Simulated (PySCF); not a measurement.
CH3Si, charge +1, singlet, at a GFN2-xTB geometry (a state made from the parent by changing its charge). Base run: PySCF with M062X/6-31G.

Input for PySCF:
```python
from pyscf import gto, scf, dft, solvent

mol = gto.M(
    atom='''
C    -1.084113   -0.013124   -0.007639
Si    0.783837    0.009489    0.005523
H    -1.476513   -0.631801   -0.824419
H    -1.501048    0.993739   -0.135159
H    -1.491473   -0.416039    0.928089
''',
    basis='6-31g',
    charge=1,
    spin=0,
    verbose=4,
)

mf = dft.RKS(mol)
mf.xc = 'm062x'
mf.kernel()
mf.analyze()
```

The base run was repeated with changes; each row names its change, and settings that it needs were set with it.

```
change                                                          ΔE vs base (kJ/mol)  HOMO-LUMO gap (eV)
--------------------------------------------------------------  -------------------  ------------------
base                                                                           0.00                6.72
model = IEF-PCM; solvent = methanol                                               ?                6.85
model = COSMO; solvent = dichloromethane                                          ?                6.84
model = SS(V)PE; solvent = dichloromethane                                        ?                6.84
model = IEF-PCM; solvent = dichloromethane; vdw_scale = 1.4                  -202.4                6.78
model = IEF-PCM; solvent = dichloromethane; lebedev_order = 41               -235.2                6.83
model = IEF-PCM; solvent = dichloromethane; r_probe = 0.5                    -193.8                6.78
model = IEF-PCM; solvent = acetonitrile                                      -257.9                6.85
model = IEF-PCM; solvent = dimethylsulfoxide                                 -259.7                6.85
model = IEF-PCM; solvent = dichloromethane; lebedev_order = 11               -234.5                6.83
model = C-PCM; solvent = dichloromethane                                     -235.6                6.84
model = IEF-PCM; solvent = dichloromethane; vdw_scale = 1.1                  -257.8                6.88
```

Task: What belongs in the gaps?

Result: 
- model = IEF-PCM; solvent = methanol, ΔE vs base (kJ/mol): -257.1
- model = COSMO; solvent = dichloromethane, ΔE vs base (kJ/mol): -223.1
- model = SS(V)PE; solvent = dichloromethane, ΔE vs base (kJ/mol): -228.7

The base is the gas phase, so ΔE is the electrostatic part of solvation at a fixed geometry, without cavity and dispersion terms.
